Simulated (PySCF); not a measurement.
C₄H₆BF, SMILES C(C)B(F)C#C. Heavy atoms are numbered as in [CH:1]#[C:2][B:3]([F:4])[CH2:5][CH3:6]. Hydrogens are named by the atom that carries them.

Geometry optimised at PBE-D3(BJ)/def2-SVP. This is a generated structure with no PubChem entry under its InChIKey; it may be hypothetical. The values are those of a single conformer.

These are CAM-B3LYP/def2-TZVP in PySCF values and carry that method's errors.

Atomic charges (e), one atom of each kind:

```json
[
 {"atom": "C1 (CH)", "Mulliken": "-0.14", "Löwdin": "-0.04", "IAO": "-0.17", "meta-Löwdin": "-0.14"},
 {"atom": "C2", "Mulliken": "-0.10", "Löwdin": "0.00", "IAO": "(withheld)", "meta-Löwdin": "-0.14"},
 {"atom": "B3", "Mulliken": "0.23", "Löwdin": "-0.61", "IAO": "(withheld)", "meta-Löwdin": "0.45"},
 {"atom": "F4", "Mulliken": "-0.23", "Löwdin": "0.32", "IAO": "-0.32", "meta-Löwdin": "-0.29"},
 {"atom": "C5 (CH2)", "Mulliken": "-0.24", "Löwdin": "-0.23", "IAO": "-0.42", "meta-Löwdin": "-0.32"},
 {"atom": "C6 (CH3)", "Mulliken": "-0.34", "Löwdin": "-0.30", "IAO": "-0.39", "meta-Löwdin": "-0.31"},
 {"atom": "H on C1", "Mulliken": "0.22", "Löwdin": "0.14", "IAO": "0.21", "meta-Löwdin": "0.18"},
 {"atom": "H on C5", "Mulliken": "0.13", "Löwdin": "0.17", "IAO": "(withheld)", "meta-Löwdin": "0.13"},
 {"atom": "H on C6", "Mulliken": "0.12", "Löwdin": "0.13", "IAO": "(withheld)", "meta-Löwdin": "0.11"}
]
```

Question: Fill in the missing entries. (Estimate from the structure and the level; the computed values follow.)

Answer: 
- C2, IAO: -0.17
- B3, IAO: 0.54
- H on C5, IAO: 0.16
- H on C6, IAO: 0.14

Computed Mayer and Wiberg (Löwdin basis) orders of the bonds:
```tsv
bond	Mayer	Wiberg
C1–C2	2.93	2.87
C2–B3	1.10	1.21
B3–F4	1.22	2.02
B3–C5	1.05	1.23
C5–C6	0.94	1.26
```
